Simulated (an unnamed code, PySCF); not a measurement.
Gas-phase reaction 2 R1 → P1 + P2, each structure at its B3LYP-D3(BJ)/def2-SVP stationary point, reached from a drawn start (curvature not checked).
R1: H4O4Ti (SMILES [OH][Ti]([OH])([OH])[OH]), charge 0, multiplicity 1.
P1: H6O7Ti2 (SMILES [OH][Ti]([OH])([OH])[O][Ti]([OH])([OH])[OH]), charge 0, multiplicity 1.
P2, H2O (SMILES O) (charge 0, multiplicity 1):
```csv
atom,x (Å),y (Å),z (Å)
O,0.0000,0.0000,0.4007
H,0.0000,0.7570,-0.2004
H,0.0000,-0.7570,-0.2004
```

P less R. No zero-point or thermal terms; no spin–orbit coupling. One arrangement of each flexible species, with no search for the lowest.

Frozen-core correlation throughout. CBS(a, b) extrapolates the correlation energy as X⁻³ and adds the Hartree–Fock energy of set b.

Codes used: the unnamed code with Gaussian orbitals; PySCF for the D3/D4 terms. All values are computed, each at the level named.

### Question
What reaction energy does MP2/CBS(def2-TZVPP, def2-QZVPP) + ΔCCSD(T)/def2-SVP give?

### Answer
-0.48 eV

### Question
What is the computed reaction energy (r2SCAN-D3(BJ)/def2-TZVPP)?

### Answer
-0.40 eV

### Question
Estimate the reaction energy that B3LYP/def2-TZVPP returns for this input.

### Answer
-0.18 eV
